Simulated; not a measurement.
A set of 12 reactions (redistribution), with CCSD(T)/CBS values in kJ/mol:

```json
{"reaction": "`[OH][In]([SH])[SH]` + `B/C(C)=C/C` → `[CH3][In]([SH])[SH]` + `B/C(O)=C/C`", "ΔE": "54.2"}
{"reaction": "`CB[SiH2]S` + `[AlH2][CH]1C[SiH2]1` → `CB[SiH3]` + `[AlH2][C@H]1C[Si@@H]1S`", "ΔE": "2.6"}
{"reaction": "`CC[SiH]` + `C[O][Al]([F])[O]C` → `CC[Si]F` + `C[O][AlH][O]C`", "ΔE": "1.0"}
{"reaction": "`C[S][ZnH]` + `C[CH](C)[GaH][CH](C)C` → `C[S][Zn][CH](C)C` + `C[CH](C)[GaH2]`", "ΔE": "13.2"}
{"reaction": "`BC(F)([SiH3])[SiH3]` + `CC(N)N[SiH3]` → `NC([SiH3])N[SiH3]` + `BC(C)(F)[SiH3]`", "ΔE": "47.7"}
{"reaction": "`[GeH3][SiH2][GeH2][GeH3]` + `[AlH2][SiH2][GeH3]` → `[GeH3][SiH2][GeH2][SiH2][GeH3]` + `[AlH2][GeH3]`", "ΔE": "-8.8"}
{"reaction": "`N[Si](N)(F)F` + `CN[SiH]([SiH3])Cl` → `CN[Si](N)(F)F` + `N[SiH]([SiH3])Cl`", "ΔE": "3.5"}
{"reaction": "`[GeH3][SiH2][GeH2][GeH3]` + `C[SiH](N)[GaH2]` → `C[SiH]([GaH2])[GeH2][GeH3]` + `N[SiH2][GeH3]`", "ΔE": "-0.9"}
{"reaction": "`[F][InH2]` + `N#COBO` → `N#C[O][InH][F]` + `BO`", "ΔE": "59.9"}
{"reaction": "`C#C[SiH](O)F` + `O[SiH](F)N[SiH2]F` → `O[Si@@H](F)N[Si@@H](O)F` + `C#C[SiH2]F`", "ΔE": "-6.6"}
{"reaction": "`O[Si](O)(Cl)[SiH](Cl)Cl` + `F[Si](F)(F)F` → `F[Si](F)(F)[SiH](Cl)Cl` + `O[Si](O)(F)Cl`", "ΔE": "9.0"}
{"reaction": "`N[SiH](O)[Si](N)(F)F` + `N[SiH2]O[SiH](N)O` → `N[Si@H](O)[Si@H](N)O` + `N[SiH2]O[Si](N)(F)F`", "ΔE": "1.2"}
```

Gas-phase electronic energies from the program, PBE0-D4/def2-TZVP geometries. CCSD(T)/CBS is the MP2 limit (def2-TZVPP, def2-QZVPP) plus CCSD(T) − MP2 in def2-TZVPP, frozen cores. This one scheme is used for every species. Double bonds are as drawn, so ΔE can hold a change between cis and trans. DFT in def2-TZVPP. B3LYP here is the variant with VWN-RPA as its local correlation; programs differ in this. Elements past krypton have def2 core potentials. For Ga, Ge, In outer-core shells are correlated without core-valence functions, which leaves a few kJ/mol of doubt a bond. Scalar relativity is left out up to krypton. One conformer a species, not always the lowest.

Q: Give the mean, mean absolute and largest difference (level minus CCSD(T)/CBS, kJ/mol) for: r2SCAN-D4, PBE0-D4, B3LYP-D4, ωB97M-V, PBE, r2SCAN, HF/def2-TZVPP, MP2/def2-TZVPP, SCS-MP2/def2-TZVPP, CCSD(T)/def2-TZVPP, HF/def2-QZVPP, MP2/def2-QZVPP, HF/CBS(def2), MP2/CBS(def2). (An estimate is asked.)

A: the program gave:
| level | mean | mean absolute | largest |
| --- | --- | --- | --- |
| r2SCAN-D4 | -1.9 | 3.8 | -11.6 |
| PBE0-D4 | -1.8 | 4.0 | -14.4 |
| B3LYP-D4 | -1.8 | 3.2 | -9.4 |
| ωB97M-V | -1.3 | 4.0 | -10.9 |
| PBE | -3.8 | 6.6 | -17.8 |
| r2SCAN | -2.1 | 4.2 | -12.0 |
| HF/def2-TZVPP | 1.7 | 4.8 | 17.1 |
| MP2/def2-TZVPP | 0.4 | 1.3 | 2.8 |
| SCS-MP2/def2-TZVPP | 0.5 | 1.3 | 3.9 |
| CCSD(T)/def2-TZVPP | 0.2 | 1.5 | -5.4 |
| HF/def2-QZVPP | 1.7 | 4.8 | 17.2 |
| MP2/def2-QZVPP | 0.2 | 1.3 | 2.9 |
| HF/CBS(def2) | 1.7 | 4.8 | 17.2 |
| MP2/CBS(def2) | 0.1 | 1.6 | 4.8 |

The largest T1 diagnostic in the set is 0.017, for `N#C[O][InH][F]` (customary mark 0.02).

CCSD(T)/CBS is a level of theory with its own doubt, and the functionals carry their triple-zeta basis error, so these figures describe this set and don't rank the functionals.

Wall-clock times of runs on species here (4 to 22 atoms): PBE0-D4/def2-TZVPP single point (47 runs), 0.65 to 13 s each on 2 to 5 threads, plus one NVIDIA H100 GPU for 14 of the runs; B3LYP-D4/def2-TZVPP single point (47 runs), 0.85 to 19 s each on 2 to 5 threads, plus one NVIDIA H100 GPU for 14 of the runs; wB97M-V/def2-TZVPP single point (47 runs), 2.7 to 32 s each on 2 to 5 threads, plus one NVIDIA H100 GPU for 14 of the runs; MP2/def2-QZVPP single point (41 runs), 3.3 to 60 s each on 2 to 5 threads, plus one NVIDIA H100 GPU for 13 of the runs; PBE0-D4/def2-TZVP relaxation (47 runs), 3.8 s to 1.8 min each on 2 to 5 threads, plus one NVIDIA H100 GPU for 15 of the runs; PBE0-D4/def2-TZVP vibrational analysis (31 runs), 13 s to 6.6 min each on 2 to 4 threads, plus one NVIDIA H100 GPU for 4 of the runs. They ran on various AMD EPYC, Arm Neoverse and Intel Xeon processors (where recorded). Some hosts and some GPUs were shared, so the times are rough. The program was a development build.
